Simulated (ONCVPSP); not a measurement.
thorium, ONCV: configuration errors across variants

| Property | Result |
| --- | --- |
| Element | Th |
| Generator | ONCVPSP 4.0.1 |
| Type | optimised norm-conserving Vanderbilt (ONCV) |
| Functional | PBE |
| Relativity | scalar-relativistic |
| Frozen core | [Xe] 4f14 5d10 |
| Valence charge | 12 |
| Reference configuration | 6s2 6p6 6d2 7s2 |
| Partial waves | 6s+7s: rc 2.55 bohr, ncon 3, nbas 8, qcut 4.7 1/bohr, 2 projectors; 6p: rc 1.90 bohr, ncon 3, nbas 6, qcut 4.1 1/bohr, 1 projector; 6d: rc 3.15 bohr, ncon 4, nbas 8, qcut 2.7 1/bohr, 2 projectors, debl 2.7 Ha; f scattering state at 0.07 Ha: rc 3.15 bohr, ncon 3, nbas 6, qcut 3.4 1/bohr, 2 projectors, debl 1.2 Ha |
| Local potential | polynomial inside 1.80 bohr (lpopt 1, dvloc0 0 Ha) |
| Core correction | polynomial model core, fcfact 0.3 |

In the f channel the program set the typed energies aside and used -0.140, 1.060 Ha.

All-electron excitation energies from the reference (eV): (1) 6s2 6p6 6d2 7s1 6.886; (2) 6s2 6p6 6d2 7s0 19.070; (3) 6s2 6p6 6d1 7s0 37.888; (4) 6s2 6p6 6d2 7s0 7p1 10.900.

1 further variants failed, have other tests or too few solved ones, and are left out.

Errors AE − PS in meV (a dash: test not solved or not reliable):

```csv
change,(1),(2),(3),(4),bound ghosts,GHOST(+) flags above zero
base,-4.5,-20,-5.8,+82,none,s
"p: ncon 4, nbas 7",-4.5,-20,-7.0,+63,none,s
d: debl 0.4,-4.5,-20,-6.1,+82,none,s
f: nproj 3,-4.5,-20,-5.8,+82,none,"s, f"
d: qcut 3.3,-4.5,-19,-7.8,+83,none,s
"local potential polynomial inside 1.80 bohr (lpopt 1, dvloc0 1.5 Ha)",-4.5,-20,-6.2,+67,none,none
```

Problem. Give the same row for: s: qcut 3.9; p: qcut 3.4; d: qcut 2.3; f: qcut 2.9.

Solution. -4.9, -24, -4.5, +101; bound ghosts: none; GHOST(+) flags above zero: d.

Run times: 6 timed runs behind this took 6.8 to 7.4 s of wall time each (median 6.9 s), on one thread (processor not recorded).
